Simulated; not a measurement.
The input:
Input:
```yaml
crystal:
  periodic: [false, false, false]
  atoms:
    - {symbol: B, position_ang: [-0.46286600, -0.00245435, 0.33123960]}
    - {symbol: H, position_ang: [-1.45352441, -0.25674015, 0.90650637]}
    - {symbol: Cl, position_ang: [0.27013778, 1.50177295, 0.61203304]}
    - {symbol: C, position_ang: [0.18443839, -0.99392360, -0.66603128]}
    - {symbol: C, position_ang: [-0.32332371, -2.19500713, -0.94593378]}
    - {symbol: H, position_ang: [1.10117800, -0.71070278, -1.17265763]}
    - {symbol: H, position_ang: [0.13924708, -2.87583313, -1.64373171]}
    - {symbol: H, position_ang: [-1.23160098, -2.54100795, -0.47908637]}
basis:
  gaussian:
    orbitals: def2-SV_P_.json
magnetization: {spin_polarized: false}
correlation: {method: mp2}
```
The basis file holds def2-SV(P) in the JSON format of the Basis Set Exchange.

### Question
What does this run give for the MP2 correlation energy, number of basis functions, total energy?

### Answer

The MP2 correlation energy is -0.4501 Eh. The number of basis functions is 68. The total energy comes out as -562.486415 Ha.
